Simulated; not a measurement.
Ionisation ladder of bromine, from Br to Br2+. Each ion is in the ground configuration listed by NIST, and IE = E(next ion) - E(this ion). Method: scalar-relativistic Kohn-Sham, PBE, spin-polarised, spherical densities, finite nucleus; open shells are filled with parallel spins first; Fermi nuclear charge, rms radius 4.1629 fm; computed with a radial shooting solver on a logarithmic mesh with Libxc functionals.

species      configuration  E (hartree)  IE, Delta-SCF (eV)  IE, NIST (eV)  kind  error (eV)
Br       [Ar] 3d10 4s2 4p5  -2606.39915              11.850         11.814  exp.      +0.036
Br+      [Ar] 3d10 4s2 4p4  -2605.96368              21.250         21.591  exp.      -0.341
Br2+     [Ar] 3d10 4s2 4p3  -2605.18274              35.124          34.87  exp.      +0.253

Reference values: NIST Atomic Spectra Database (measured). The ionisation energy per charge of the ion left behind rises most, in proportion, at Br2+ ([Ar] 3d10 4s2 4p3), from 10.625 to 11.708 eV. Against the entries that are not theoretical the mean signed error is -0.2 % and the largest -1.6 %. Open shells are spherical and high-spin; term and fine-structure splittings are not resolved.

Time and hardware: 4 timed runs behind this took 0.16 to 3.6 s of wall time each, on one thread (processor not recorded).
